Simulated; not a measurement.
A made-up structure of CH4BClSi, closed shell:

```
8
angstrom
C -0.3850 -1.5422 0.0759
Si 0.0955 0.3087 0.5770
B 0.3474 1.4663 -0.6644
Cl -0.6599 -2.7908 1.2999
H 0.2399 1.1717 -1.7709
H 0.6286 2.5659 -0.4792
H 0.2400 0.7082 1.9975
H -0.4881 -1.8267 -0.9400
```

It is relaxed with PBE-D4/def2-SVP and then PBE0-D4/def2-TZVP. Atoms count as bonded within 1.22 times the sum of their covalent radii (H–H: 0.88 Å). The end point is not checked to be a true minimum.

Task: Does its bonding change? (A judgement: the text doesn't fix the answer.)

Result: The calculation gives: No: no bond forms or breaks.

Where it ends: The first stage lowers the energy by 1.26 eV in 7 steps. It ends as CH₄BClSi ([BH2][SiH][CH][Cl]):
C1  (-0.345, -1.398, 0.189)
Si2  (0.075, 0.215, 0.686)
B3  (0.348, 1.480, -0.770)
Cl4  (-0.650, -2.740, 1.193)
H5  (0.209, 1.065, -1.881)
H6  (0.640, 2.624, -0.600)
H7  (0.180, 0.453, 2.144)
H8  (-0.438, -1.638, -0.866)
(Å)

Labels in which every atom is bracketed show which atoms are joined, not bond orders.

For scale, one of the runs: PBE0-D4/def2-TZVP relaxation, 160 basis functions, launched by `dft run in.yaml --threads 2 --pin off --events-out ev --progress --plain --max-ram 4352MiB`. Hardware: 2 CPU threads of an Arm Neoverse V2, shared host. Wall time about 30 s.
